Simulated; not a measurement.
Ba2+, 54 electrons, occupied as [Xe] (the NIST ground configuration).

All-electron calculation, scalar-relativistic Kohn-Sham, SCAN, spin-polarised, spherical densities, finite nucleus; meta-GGA in the generalised Kohn-Sham scheme; Fermi nuclear charge, rms radius 4.8378 fm. Program: a radial shooting solver on a logarithmic mesh with Libxc functionals.

Energy parts (eV):
total: -221397.51
kinetic: 233717.98
electron-nucleus: -534985.81
Hartree: 85266.99
exchange-correlation: -5396.67

Orbitals (lengths in bohr, moments of r in powers of bohr; r(90%) holds 90 % of the orbital's charge):
orbital  occ.  eigenvalue (eV)  r(90%)      <r^2>      <r^4>
1s          2        -37331.97  0.0461  0.0008887  2.077e-06
2s          2        -5930.408   0.170    0.01420  0.0003466
2p          6        -5315.259   0.157    0.01130  0.0002528
3s          2        -1269.674   0.428    0.09699    0.01428
3p          6        -1070.868   0.434    0.09722    0.01499
3d         10        -782.9372   0.417    0.08391    0.01275
4s          2        -261.9115   0.968     0.5124     0.3826
4p          6        -197.4058    1.04     0.5821     0.5091
4d         10        -103.6068    1.21     0.7456     0.9188
5s          2         -46.9472    2.36      3.024      13.44
5p          6         -31.3902    2.75      4.033      24.52

The highest occupied level is 5p at -31.390 eV. Summed over all electrons, <r^2> = 43.93 bohr^2, which gives a Langevin (diamagnetic) susceptibility term of -34.8 x 10^-6 cm^3/mol. The electron density at the nucleus is 3.342e+05 e/bohr^3 (large components only). For comparison, the ionisation energy in NIST's Atomic Spectra Database is 35.844 eV (measured). In exact Kohn-Sham theory the highest level is minus the ionisation energy, but local and semilocal functionals leave it too shallow, through self-interaction and a potential that decays too fast; potentials with the right tail come closer.

Empty levels of this run are not shown, since the potential may be unsettled where no density lies.

The calculation behind this took 0.27 s (wall time) on one thread (processor not recorded).
